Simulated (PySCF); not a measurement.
1,2-benzisothiazole, C₇H₅NS.
SMILES: `s1ncc2c1cccc2`

The closed-shell ground state was solved at several levels (PySCF, density fitting, gas phase, non-relativistic). Isolated species at its PBE0-D3(BJ)/def2-SVP geometry, gas phase.

```csv
level,basis functions,total energy (Eh),HOMO (eV),LUMO (eV),gap (eV),dipole (D)
B97-2/pcSseg-1,185,-722.5454,-6.61,-1.48,5.13,2.83
PBE0/pcSseg-1,185,-722.1152,-6.84,-1.45,5.39,2.84
```

Task: Estimate the row for PBE0/def2-SVPD, a basis of 227 functions; the other rows only guide the guess.

Result: Total energy -721.8373 Eh, HOMO -6.81 eV, LUMO -1.47 eV, gap 5.34 eV, dipole 2.82 D.

Task: Over all these levels, which gives the widest orbital gap and which the narrowest?

Result: PBE0/pcSseg-1 (global hybrid, 25 % exact exchange) has the widest, 5.39 eV, and B97-2/pcSseg-1 (global hybrid, 21 % exact exchange) the narrowest, 5.13 eV. The two share the basis. From the narrowest to the widest the HOMO moves by -0.23 eV and the LUMO by +0.03 eV.

Task: How far do the dipole and the HOMO energy spread over the levels?

Result: The dipole runs from 2.82 to 2.84 D (mean 2.83 D) and the HOMO from -6.84 to -6.61 eV.

Wall-clock times with 14 atoms in the input: B97-2/pcSseg-1 NMR shielding, 15 s; PBE0/pcSseg-1 NMR shielding, 16 s; TDDFT PBE0/def2-SVPD, 69 s. They ran on one thread (processor not recorded). The times give a sense of scale, and aren't a controlled comparison.
